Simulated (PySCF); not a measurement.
Telling isomers of C5H6FNO apart by NMR

Computational details: shielding tensors at PBE0/pcSseg-1 (GIAO), J: B3LYP/pcJ-1 (spin–dipole term left out of most H,H and C,H couplings), GFN2-xTB geometry, in PySCF 2.14.0 with density-fitted response routines (in vacuum, one averaged value for each set of equivalent atoms, no relativistic terms, a single conformation).

Chemical shifts δ = σref − σ; 1H, 13C vs TMS, all at this level. Multiplet labels drop J under 1 Hz and among equivalent protons, and merge close values. Unscaled 3J(H,H) run several per cent high. Splittings of carbon signals by F and P are missing where no couplings were computed. Where no couplings were computed, multiplicities follow the n + 1 count of equivalent neighbours, and m marks all less simple cases (inequivalent or close neighbours, rings, F or P nearby). Vicinal couplings that depend on rotamer populations or ring flexing (ring, CH–CH, X–H and H–F types) are those of the one conformer. One-bond C–F couplings are unscaled and too large by tens of Hz. Acid and N–H amide carbonyl carbons lie up to 10 ppm further downfield in solution (hydrogen bonding). Shifts are as computed. Against solution values, carbons near 30 ppm lie about +3 ppm off and those near 130 ppm about +5 ppm. Of 1211 compounds with measured shifts, 218 miss one by over three times the rms of a fit or turn the order of signals round; such compounds aren't used in these exercises. OH and NH positions are gas-phase values without hydrogen bonding to other molecules.

(1) Tabulate the signals of `CC(=O)/N=C/C=C\F`, `O=CN[C@@H]1C=C[C@H]1F` and their relative energies.

(2) What is the quickest way to tell CC(=O)/N=C/C=C\F from O=CN[C@@H]1C=C[C@H]1F?

Answers

(1) 
```json
{"SMILES": "CC(=O)/N=C/C=C\\F", "carbon types": "1×C 3×CH 1×CH3", "δC": "179.5, 170.1, 147.1, 120.7, 27.2", "δH": "8.38 (m, 1H), 7.36 (m, 1H), 5.71 (m, 1H), 2.08 (s, 3H)", "E rel. (kcal/mol)": "0.0"}
{"SMILES": "O=CN[C@@H]1C=C[C@H]1F", "carbon types": "5×CH", "δC": "159.3, 149.9, 148.4, 97.9, 55.8", "δH": "8.18 (t, 1H), 6.59 (m, 1H), 6.55 (m, 1H), 5.72 (d of d of quint, 1H), 5.12 (dt, 1H), 4.53 (br, 1H)", "E rel. (kcal/mol)": "5.9"}
```

Energies are electronic energies at PBE0/pcSseg-1 on these geometries, without zero-point or thermal terms, each for the one conformer computed, which needn't be the lowest.

(2) Both give the same number of carbon signals, but DEPT or the intensities differ. The first has an amide carbonyl carbon (C) at 179.5 ppm, the second an allylic sp3 CH bonded to N at 55.8 ppm. Their most deshielded carbons lie at 179.5 and 159.3 ppm.

Wall-clock times with 14 atoms in the input: PBE0/pcSseg-1 NMR shielding (2 runs), 25 to 77 s each; B3LYP/pcJ-1 indirect spin-spin coupling, 2.4 min. They ran on one thread of Arm Neoverse V1 or Intel Xeon at 2.5 GHz. Each time covers all that its run computed. The hosts were shared with other jobs.
